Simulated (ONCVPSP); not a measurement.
## thorium (Th): what ONCVPSP 4.0.1 does with a changed input

Command:

```bash
oncvpsp.x < Th.dat > Th.out
```

Input:

```
# ATOM AND REFERENCE CONFIGURATION
# atsym  z   nc   nv     iexc    psfile
  Th 90.00   13    4        4      upf
#
#   n    l    f
    1    0    2.00
    2    0    2.00
    2    1    6.00
    3    0    2.00
    3    1    6.00
    3    2   10.00
    4    0    2.00
    4    1    6.00
    4    2   10.00
    4    3   14.00
    5    0    2.00
    5    1    6.00
    5    2   10.00
    6    0    2.00
    6    1    6.00
    6    2    2.00
    7    0    2.00
#
# PSEUDOPOTENTIAL AND OPTIMIZATION
# lmax
    3
#
#   l,   rc,      ep,       ncon, nbas, qcut
    0    2.75    0.00    3    8    3.30
    1    2.30    0.00    4    8    6.90
    2    3.20    0.00    4    9    3.40
    3    2.85    8.00    4    8    3.90
#
# LOCAL POTENTIAL
# lloc, lpopt,  rc(5),   dvloc0
    4    1    1.60    3.00
#
# VANDERBILT-KLEINMAN-BYLANDER PROJECTORs
# l, nproj, debl
    0    2    1.60
    1    2    3.40
    2    3    1.80
    3    2    1.40
#
# MODEL CORE CHARGE
# icmod, fcfact, rcfact
    2    0.60    0.80
#
# LOG DERIVATIVE ANALYSIS
# epsh1, epsh2, depsh
   -3.00    5.00    0.02
#
# OUTPUT GRID
# rlmax, drl
    6.00    0.01
#
# TEST CONFIGURATIONS
# ncnf
    4
# nvcnf
#   n    l    f
    4
    6    0    2.00
    6    1    6.00
    6    2    2.00
    7    0    1.00
#
    4
    6    0    2.00
    6    1    6.00
    6    2    2.00
    7    0    0.00
#
    4
    6    0    2.00
    6    1    6.00
    6    2    1.00
    7    0    0.00
#
    4
    6    0    2.00
    6    1    6.00
    6    2    2.50
    7    0    1.50
#
```

This is an input that runs to its end, with one change: ep of the empty channel l = 3 set to 8.00 Ha.

Task: How does the run end?

Result: The program runs through. Ghost flags: none; the largest excitation error among the 4 tests with output is 27.8 meV, as for the unchanged input. Messages: WARNING this state with energy -0.13981860; WARNING wellstate: localized bound state found for n= 5 l= 3; WARNING will be used for the first projector.

```
   2   1  6.0000 -627.29123075
   3   0  2.0000 -187.96047066
   3   1  6.0000 -153.71592494
   3   2 10.0000 -123.09257319
   4   0  2.0000  -47.24491532
   4   1  6.0000  -36.05447538
   4   2 10.0000  -24.47841695
   4   3 14.0000  -12.08508640
   5   0  2.0000  -10.38967125
   5   1  6.0000   -6.98299628
   5   2 10.0000   -3.32004509
   6   0  2.0000   -1.66656555   -1.66904403   -2.48D-03
   6   1  6.0000   -0.83974899   -0.83992459   -1.76D-04
   6   2  2.5000   -0.10252597   -0.10235714    1.69D-04
   7   0  1.5000   -0.15482162   -0.15502268   -2.01D-04

    Total energies and differences
      AE_ref= -2.64476124D+04  AE_tst= -2.64475871D+04  dif=  2.52D-02
      PS_ref= -3.63290388D+01  PS_tst= -3.63036522D+01  dif=  2.54D-02
      PSP excitation error= -1.59D-04
```

Cost: of two timed runs behind this, the shorter needed 7.4 s of wall time and the longer 8.2 s, on one thread (processor not recorded).
